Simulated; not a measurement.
Consider the ligand exchange at the Si–C bond: `C=C[SiH2]Cl` + `CN[SiH2]Cl` → `CN([SiH2]Cl)[SiH2]Cl` + `C=C`.

Isolated molecules relaxed with PBE0-D4/def2-TZVP; ΔE leaves out vibrations. CCSD(T)/CBS adds triple-zeta CCSD(T) − MP2 to the extrapolated MP2 energy (def2 sets, frozen cores). This one scheme is used for every species. Functionals use def2-TZVPP. B3LYP here is the variant with VWN-RPA as its local correlation; programs differ in this. One conformer a species, not always the lowest.

```csv
level,ΔE (kJ/mol)
r2SCAN-D4,-57.6
B3LYP-D4,-60.5
B3LYP,-50.5
MP2/def2-QZVPP,-64.4
```

**Question.** What does CCSD(T)/CBS give? (Estimate.)

**Answer.** The program gave: -62.0 kJ/mol. The listed levels differ from it by 4.4, 1.5, 11.5, -2.4 kJ/mol.

Largest T1 diagnostic among the species: 0.011.

From PBE to PBE0 (25 % exact exchange), in def2-TZVPP and without D4, ΔE moves by −3.1 kJ/mol. In def2-TZVPP, CCSD(T) changes the Hartree–Fock value by −6.7 kJ/mol (the triples alone add −1.1 kJ/mol) and MP2 changes it by −8.7 kJ/mol.

CCSD(T)/CBS has its own doubt, a few kJ/mol and more with outer-core shells, so smaller differences from it don't rank the levels.

Wall-clock times of runs on species here: PBE0-D4/def2-TZVP vibrational analysis (3 runs), 12 s to 2.8 min each. They ran on 2 threads of AMD EPYC 7R13 (where recorded). Some shared hosts; development build.
